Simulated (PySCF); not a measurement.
The PySCF input:
```python
from pyscf import gto, scf

mol = gto.Mole()
mol.atom = '''
    O    -0.00000000   -0.00000000   -1.29850896
    Se    0.00000000    0.00000000    0.30553152
'''
mol.basis = 'sto-3g'
mol.spin = 2
mol.verbose = 4
mol.symmetry = True
mol.build()

mf = scf.UHF(mol)
mf.kernel()
mf.analyze()
```

What does this run give for the HOMO energy, <S^2>?


| Property | Value |
|---|---|
| HOMO energy | -7.67 eV |
| <S^2> | 2.007 |

These values belong to the state on which the SCF converged, which isn't shown to be the lowest.
